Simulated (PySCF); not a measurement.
C2H6Al, charge +1. Atoms are numbered in the order given.

```xyz
9

Al     0.0000     0.0000     0.0000
C      0.0000     0.0000    -1.9140
H      0.8890     0.5132    -2.2938
H     -0.8890     0.5132    -2.2938
H      0.0000    -1.0265    -2.2938
C      0.0000     0.0000     1.9140
H      0.8890    -0.5132     2.2938
H     -0.8890    -0.5132     2.2938
H      0.0000     1.0265     2.2938
```
Charge +1, spin multiplicity 1.

Geometry: TPSSh-D3(BJ)/def2-TZVP. The multiplicity is an assumed one; other spin states were not compared. The isomer is the one that the SMILES or the coordinates give; other isomers of the formula were not compared.

The numbers are results of PySCF with B3LYP/def2-TZVPD, not measurements.

ESP charges are fitted to the potential on shells at 1.4 to 2.0 van der Waals radii. Atomic charges (e):

```
atom  meta-Löwdin         IAO  ESP fit
----  -----------  ----------  -------
Al1          1.15  (withheld)     1.12
C2          -0.61  (withheld)    -0.71
H3           0.18  (withheld)     0.21
H4           0.18  (withheld)     0.21
H5           0.18  (withheld)     0.22
C6          -0.61  (withheld)    -0.71
H7           0.18  (withheld)     0.21
H8           0.18  (withheld)     0.21
H9           0.18  (withheld)     0.22
```

Complete the blanks. (Estimate from the structure and the level; the computed values follow.)


- Al1, IAO: 1.33
- C2, IAO: -0.79
- H3, IAO: 0.21
- H4, IAO: 0.21
- H5, IAO: 0.21
- C6, IAO: -0.79
- H7, IAO: 0.21
- H8, IAO: 0.21
- H9, IAO: 0.21
